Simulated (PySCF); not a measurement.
A side-by-side comparison of computed properties.

First species: C₄H₁₀AsF.
SMILES: `C[C@H](F)CC[AsH2]`

Second species: AsH2(CF3), CH2AsF3.
SMILES: `[H][As]([H])C(F)(F)F`

Levels: CAM-B3LYP/def2-SVPD for HOMO energy, LUMO energy, HOMO–LUMO gap and static isotropic polarisability; TDDFT CAM-B3LYP/def2-SVPD for lowest singlet excitation; TDA CAM-B3LYP/def2-SVPD for lowest triplet excitation (Tamm–Dancoff). Geometries: PBE0-D3(BJ)/def2-SVP. Each species is one conformer at its optimised geometry, gas phase, non-relativistic unless stated; the electronic structure was computed with PySCF and density fitting.

The conformers computed, where there is a choice (atom-mapped SMILES and torsion angles):
- `[CH3:1][C@H:2]([F:3])[CH2:4][CH2:5][AsH2:6]`: C1–C2–C4–C5 174°, C2–C4–C5–As6 64°, H–As6–C5–C4 -86°, H–As6–C5–C4 -178°

Values for the first species:

```
HOMO energy                              : -8.50 eV
LUMO energy                              : 1.00 eV
HOMO–LUMO gap                            : 9.50 eV
Lowest singlet excitation                : 6.38 eV
Lowest triplet excitation (Tamm–Dancoff) : 5.41 eV
Static isotropic polarisability          : 82.8 au
```

Problem. Estimate the same properties for the second species, and the change in each.

Solution. 
```tsv
property	first	second	second less first
HOMO energy	-8.50 eV	-9.73 eV	-1.23 eV
LUMO energy	1.00 eV	0.43 eV	-0.57 eV
HOMO–LUMO gap	9.50 eV	10.16 eV	+0.66 eV
lowest singlet excitation	6.38 eV	6.68 eV	+0.30 eV
lowest triplet excitation (Tamm–Dancoff)	5.41 eV	5.40 eV	-0.01 eV
static isotropic polarisability	82.8 au	47.3 au	-35.5 au
```

On the first: In wavenumbers S1 is 51400 cm⁻¹ (1 eV = 8065.54 cm⁻¹). The principal polarisabilities are 73.4, 77.9 and 97.0 au; their mean is the isotropic value. The calculation is non-relativistic and has no spin–orbit coupling, an omission that weighs most on arsenic.

On the second: The 10 singlets span 6.68 to 9.71 eV, and their oscillator strengths add up to 0.79. The polarisability is 7.01 Å³ as a volume (1 au = 0.148185 Å³), or 0.70 au for each of the 68 electrons. Relativistic effects, spin–orbit coupling among them, are left out although an element past zinc is present.

Of two timed runs behind this (TDDFT CAM-B3LYP/def2-SVPD; inputs of 7 to 16 atoms), the shorter took 11 s of wall time and the longer 1.8 min, on one thread (processor not recorded).
